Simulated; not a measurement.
**MP2, SCS-MP2 and SOS-MP2 from spin components**

System: H$_{4}$NSi, charge -1, singlet, at a GFN2-xTB geometry (a state made from the parent by changing its charge) (a gas-phase anion, which may not be bound at this level). Level: MP2/aug-cc-pVDZ run with an electronic-structure code. Sums are taken with unrounded values, so a last digit can differ.

Here is a job for the program.
Input:
```yaml
crystal:
  periodic: [false, false, false]
  atoms:
    - {symbol: N, position_ang: [1.06081552, -0.44674877, -0.27886805]}
    - {symbol: Si, position_ang: [-0.43284525, 0.14606496, 0.08459518]}
    - {symbol: H, position_ang: [1.84419818, 0.03117596, 0.16623169]}
    - {symbol: H, position_ang: [-0.94982978, 0.13633056, 1.52622372]}
    - {symbol: H, position_ang: [-1.44806805, -0.67137940, -0.65186278]}
    - {symbol: H, position_ang: [-0.81217557, 1.58620486, -0.27284878]}
basis:
  gaussian:
    orbitals: aug-cc-pVDZ
total_charge: -1
magnetization: {spin_polarized: false}
correlation: {method: mp2}
```

It gave an SCF energy of -345.686346 Eh, a same-spin correlation energy of -0.070129 Eh and an opposite-spin one of -0.247547 Eh.

Q: Work out the MP2, SCS-MP2 (6/5 and 1/3) and SOS-MP2 (1.3 and 0) correlation and total energies.

A: MP2: -0.247547 + (-0.070129) = -0.317676 Eh, total -346.004022 Eh, as the program printed. SCS-MP2: 1.2 × (-0.247547) + (-0.070129)/3 = -0.320433 Eh, total -346.006778 Eh. SOS-MP2: 1.3 × (-0.247547) = -0.321811 Eh, total -346.008157 Eh. Opposite spins carry 78 % of the MP2 correlation; same-spin pairs are already kept apart by exchange.
